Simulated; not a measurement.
Species: Rn4+. Configuration: [Hg] 6p2 (the NIST ground configuration). Calculated with a radial shooting solver on a logarithmic mesh with Libxc functionals: scalar-relativistic Kohn-Sham, LDA (Slater exchange, VWN5 correlation), spin-polarised, spherical densities, finite nucleus; open shells are filled with parallel spins first (spin-orbit coupling, left out, can overturn this in heavy ions); Fermi nuclear charge, rms radius 5.6915 fm. Some entries of the table are withheld. Estimate them.

orbital  occ.  eigenvalue (hartree)  <r^2> (bohr^2)
1s up       1             -3620.591       0.0003157
1s down     1             -3620.589       0.0003157
2s up       1             -660.7545        0.004758
2s down     1             -660.7533        0.004758
2p up       3             -561.0371        0.004121
2p down     3             -561.0353        0.004121
3s up       1             -163.2690         0.03052
3s down     1             -163.2675         0.03052
3p up       3             -135.0591         0.03199
3p down     3             -135.0574         0.03199
3d up       5             -107.9137         0.02653
3d down     5             -107.9121         0.02653
4s up       1             -40.12237          0.1437
4s down     1             -40.12001          0.1437
4p up       3             -30.87873          0.1656
4p down     3             -30.87618          0.1656
4d up       5             -20.69860          0.1834
4d down     5             -20.69582          0.1834
4f up       7              -9.59480          0.1962
4f down     7              -9.59182          0.1961
5s up       1              -9.01779          0.6597
5s down     1              -9.01146          0.6594
5p up       3              -6.30356          0.8495
5p down     3              -6.29621          0.8478
5d up       5              -3.29849           1.302
5d down     5              -3.28407           1.289
6s up       1                   (1)             (2)
6s down     1                   (3)             (4)
6p up       2              -1.68377           4.816
6p down     0              -1.62338           4.840

Answer. 
(1) 6s up eigenvalue (hartree): -2.31364
(2) 6s up <r^2> (bohr^2): 3.386
(3) 6s down eigenvalue (hartree): -2.26068
(4) 6s down <r^2> (bohr^2): 3.355

The run behind this took 0.29 s of wall time on one thread (processor not recorded).
